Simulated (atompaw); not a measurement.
## Cutoff test, francium, PAW (atompaw)

| Property | Result |
| --- | --- |
| Element | francium (Fr) |
| Generator | atompaw 4.2.0.5 |
| Type | PAW |
| Functional | PBE |
| Relativity | scalar-relativistic |
| Frozen core | [Xe] 4f14 5d10 |
| Valence charge | 9 |
| Reference configuration | 6s2 6p6 6d0 7s0.75 7p0 (charge +0.25) |
| Partial waves | 6s (bound): rc 3.00 bohr; 7s (bound): rc 3.00 bohr; 6p (bound): rc 3.00 bohr; 7p (bound, empty): rc 3.00 bohr; 6d (bound, empty): rc 3.00 bohr; 6d channel at 1.1 Ry: rc 3.00 bohr |
| Local potential | vpsmatchnc scheme with l = 3 at 0.5 Ry, radius 3.00 bohr |
| Core correction | smooth core density matched at 2.70 bohr |
| Augmentation charge | sinc compensation charge, radius 2.75 bohr; PAW radius 3.00 bohr; waves and projectors: custom rrkj vanderbiltortho |

The pseudo-atom Hamiltonian at the reference potential is diagonalised in spherical Bessel functions j_l(qr) that vanish at 20 bohr, with q² up to the cutoff. All-electron valence levels (Ry): 6s -2.1793, 7s -0.2247, 6p -0.9843, 7p -0.0938, 6d -0.0770.

Question: How do the lowest levels (Ry) of each channel move with the cutoff, and are there ghosts?

Answer:

| cutoff (Ry) | s #1 | s #2 | s #3 | p #1 | p #2 | p #3 | d #1 | d #2 | f #1 | f #2 | Σ f·Δε (mRy) |
| --- | --- | --- | --- | --- | --- | --- | --- | --- | --- | --- | --- |
| 8 | -2.1793 | -0.2256 | -0.0297 | -0.9835 | -0.0929 | 0.0268 | -0.0765 | 0.0225 | 0.0430 | 0.1516 | 5.5 |
| 10 | -2.1793 | -0.6197 | -0.2237 | -0.9842 | -0.0933 | 0.0265 | -0.0768 | 0.0223 | 0.0430 | 0.1514 | 1.5 |
| 12 | -2.8478 | -2.1793 | -0.2247 | -0.9842 | -0.0934 | 0.0263 | -0.0768 | 0.0223 | 0.0429 | 0.1511 | 0.7 |
| 15 | -3.6907 | -2.1793 | -0.2247 | -0.9843 | -0.0935 | 0.0263 | -0.0768 | 0.0223 | 0.0429 | 0.1507 | 0.3 |
| 18 | -4.1818 | -2.1793 | -0.2247 | -0.9843 | -0.0935 | 0.0263 | -0.0768 | 0.0223 | 0.0428 | 0.1504 | 0.1 |
| 400 | -4.6940 | -2.1793 | -0.2248 | -1.8243 | -0.9843 | -0.0935 | -0.0768 | 0.0223 | 0.0427 | 0.1492 | 0.0 |

Result: ghost states, extra bound levels that the all-electron valence spectrum of the same l lacks: s at -63.9 eV, p at -24.8 eV (a true bound ghost makes a file unfit for plane-wave use); 10 mRy is reached at 8 Ry and 1 mRy at 12 Ry.

Run time: the atompaw run behind this took 26 s on one thread (processor not recorded).
